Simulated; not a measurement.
Reactions of C4H3F3 (`FC1=C(F)C(F)C1`).

Program: an electronic-structure code. Geometries: PBE0-D4/def2-TZVP. ΔE: electronic, gas phase. CCSD(T)/CBS is the MP2 limit (def2-TZVPP, def2-QZVPP) plus CCSD(T) − MP2 in def2-TZVPP, frozen cores. This one scheme is used for every species, atoms too. DFT in def2-TZVPP. Open shells (•) are unrestricted, without spin–orbit coupling. Spin–orbit coupling would lower the free atoms: a little for C, F.

| reaction | B97M-V (kJ/mol) | CCSD(T)/def2-SVP (kJ/mol) | B2PLYP (kJ/mol) | LDA (SPW92) (kJ/mol) | CCSD(T)/CBS(def2) (kJ/mol) |
| --- | --- | --- | --- | --- | --- |
| `FC1=C(F)C(F)C1` + H₂ → `FC1=CC(F)C1` + H–F | -97 | -98 | -107 | -89 | -115 |
| `FC1=C(F)C(F)C1` → `CC#CC(F)(F)F` | -41 | -70 | -58 | -14 | -48 |
| `FC1=C(F)C(F)C1` → `FC1=CCC1(F)F` | -30 | -41 | -31 | -27 | -35 |
| `FC1=C(F)C(F)C1` + H₂ → `FC1=CCC1F` + H–F | -85 | -90 | -97 | -78 | -106 |
| `FC1=C(F)C(F)C1` → 4 C• + 3 F• + 3 H• | 4319 | 4102 | 4259 | 5169 | 4293 |

Largest T1 diagnostic: 0.012, for `FC1=C(F)C(F)C1`.

Wall-clock times of runs on species here: CCSD(T)/def2-TZVPP single point (7 runs), 0.1 s to 6 min each. They ran on 2 to 4 threads of Arm Neoverse V1 or Arm Neoverse V2 (where recorded). Some shared hosts; development build.
